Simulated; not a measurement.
Consider the redistribution: `C[Se][GeH2][F]` + `[CH3][Ti]([Cl])([Cl])[Cl]` → `C[Se][Ti]([Cl])([Cl])[Cl]` + `[CH3][GeH2][F]`.

Calculated with an electronic-structure code (gas phase, PBE0-D4/def2-TZVP geometries, no zero-point term in ΔE). CCSD(T)/CBS adds triple-zeta CCSD(T) − MP2 to the extrapolated MP2 energy (def2 sets, frozen cores). DFT in def2-TZVPP. For Ge, Se, Ti outer-core shells are correlated without core-valence functions, which leaves a few kJ/mol of doubt a bond. Scalar relativity is left out up to krypton. Each species was taken in one conformer, which may not be the lowest.

Task: Is it downhill or uphill in electronic energy at CCSD(T)/CBS, and by how much? (Estimate.)

Result: The calculation gave: Downhill: ΔE = -62.7 kJ/mol.

Task: What do these levels give: LDA (SPW92), revPBE-D4, PBE0-D4, MP2/def2-SVP, MP2/def2-QZVPP, MP2/CBS(def2)? (An estimate is asked.)

Result: the program gave: LDA (SPW92) -69.3, revPBE-D4 -65.1, PBE0-D4 -56.6, MP2/def2-SVP -98.7, MP2/def2-QZVPP -83.7, MP2/CBS(def2) -82.0 kJ/mol.

Largest T1 diagnostic among the species: 0.025, so the coupled-cluster value is less sure than usual.

Leaving LDA and LC-ωPBE aside and taking each functional with its dispersion term where it has one, the values, not all of them listed here, spread over 29.2 kJ/mol, from B2PLYP to ωB97X-V. LDA lies −6.8 kJ/mol from PBE without D4. From PBE to PBE0 (25 % exact exchange), in def2-TZVPP and without D4, ΔE moves by +8.7 kJ/mol. In def2-TZVPP, CCSD(T) changes the Hartree–Fock value by −42.4 kJ/mol (the triples alone add −19.8 kJ/mol) and MP2 changes it by −61.8 kJ/mol.

Wall-clock times of runs on species here (8 to 9 atoms): revPBE-D4/def2-TZVPP single point (4 runs), 1.6 to 13 s each on 2 to 4 threads, plus one NVIDIA H100 GPU for one of the runs; PBE0-D4/def2-TZVP vibrational analysis (4 runs), 66 s to 3.2 min each on 2 to 4 threads, plus one NVIDIA H100 GPU for one of the runs. They ran on various AMD EPYC and Intel Xeon processors (where recorded). Some hosts and some GPUs were shared with other jobs. The program was a development build.
